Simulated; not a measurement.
Rn15+, 71 electrons, occupied as [Xe] 4f14 5d3 (the NIST ground configuration).

Method: scalar-relativistic Kohn-Sham, LDA (Slater exchange, VWN5 correlation), spin-polarised, spherical densities, finite nucleus; open shells are filled with parallel spins first (spin-orbit coupling, left out, can overturn this in heavy ions); Fermi nuclear charge, rms radius 5.6915 fm; computed with a radial shooting solver on a logarithmic mesh with Libxc functionals.

Energy parts (eV):
| part | energy |
|---|---|
| total | -638456.25 |
| kinetic | 731649.01 |
| electron-nucleus | -1580842.27 |
| Hartree | 221519.69 |
| exchange-correlation | -10782.68 |

Orbitals (lengths in bohr, moments of r in powers of bohr):
orbital  occ.  eigenvalue (eV)  <1/r>
1s up       1        -98775.41  109.1
1s down     1        -98775.39  109.1
2s up       1        -18234.04  25.68
2s down     1        -18233.46  25.69
2p up       3        -15520.70  22.18
2p down     3        -15520.19  22.18
3s up       1        -4692.108  9.511
3s down     1        -4691.787  9.511
3p up       3        -3924.417  8.505
3p down     3        -3924.080  8.505
3d up       5        -3186.490  7.952
3d down     5        -3186.026  7.952
4s up       1        -1336.712  4.131
4s down     1        -1336.117  4.130
4p up       3        -1084.593  3.689
4p down     3        -1083.986  3.689
4d up       5        -807.1960  3.331
4d down     5        -806.4837  3.332
4f up       7        -504.5290  2.977
4f down     7        -503.7188  2.981
5s up       1        -476.3935  1.863
5s down     1        -473.3275  1.870
5p up       3        -397.1443  1.650
5p down     3        -393.6806  1.655
5d up       3        -305.1157  1.421
5d down     0        -301.4325  1.422

The highest occupied level is 5d up at -305.12 eV. Summed over all electrons, <r^2> = 14.93 bohr^2, which gives a Langevin (diamagnetic) susceptibility term of -11.8 x 10^-6 cm^3/mol. The electron density at the nucleus is 4.076e+06 e/bohr^3 (large components only). The density falls to 0.001 e/bohr^3 at r = 2.01 bohr. Spin moment in Bohr magnetons: 3. For comparison, the ionisation energy in NIST's Atomic Spectra Database is 317 eV (theoretical). In exact Kohn-Sham theory the highest level is minus the ionisation energy, but local and semilocal functionals leave it too shallow, through self-interaction and a potential that decays too fast; potentials with the right tail come closer. The spin density at the nucleus is -39.29 e/bohr^3 (1s -1.56, 2s -6.27, 3s -0.53, 4s 3.18, 5s -34.11).

Time and hardware: the calculation behind this took 0.27 s on one thread (processor not recorded).
